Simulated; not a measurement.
Calculated with an electronic-structure code (gas phase, PBE0-D4/def2-TZVP geometries, no zero-point term in ΔE). CCSD(T)/CBS is the MP2 limit (def2-TZVPP, def2-QZVPP) plus CCSD(T) − MP2 in def2-TZVPP, frozen cores. This one scheme is used for every species. DFT in def2-TZVPP. For Ga outer-core shells are correlated without core-valence functions, which leaves a few kJ/mol of doubt a bond. Scalar relativity is left out up to krypton. Each species was taken in one conformer, which may not be the lowest.

Consider the formal exchange of groups at a Ga–O bond: `[CH3][GaH][O]CF` + BH₃ → `[BH2][GaH][CH3]` + `OCF`.

```csv
species,PBE0 energy (Eh)
`[CH3][GaH][O]CF`,-2179.34644
BH₃,-26.56631
`[BH2][GaH][CH3]`,-1991.04096
`OCF`,-214.84343
```

Task: Work out ΔE.

Result: ΔE = (-1991.04096) + (-214.84343) − (-2179.34644) − (-26.56631) = 0.02836 Eh = +0.77 eV. CCSD(T)/CBS gives +0.92 eV.

Largest T1 diagnostic among the species: 0.013.

From PBE to PBE0 (25 % exact exchange), in def2-TZVPP and without D4, ΔE moves by +0.04 eV. The D4 term adds +0.06 eV with B3LYP and +0.03 eV with PBE0; it sums over pairs of atoms, weighted by their polarisabilities, and B3LYP, whose exchange is more repulsive, gets the larger term.

B3LYP here is the variant with VWN-RPA as its local correlation; programs differ in this.

Wall-clock times of runs on species here (4 to 11 atoms): PBE0-D4/def2-TZVPP single point (4 runs), 0.45 to 3.9 s each on 2 to 4 threads; PBE0-D4/def2-TZVP vibrational analysis (3 runs), 3.5 s to 1.7 min each on 2 threads. They ran on AMD EPYC 7R13 or Arm Neoverse V1 (where recorded). Some hosts were shared, and the program was a development build.
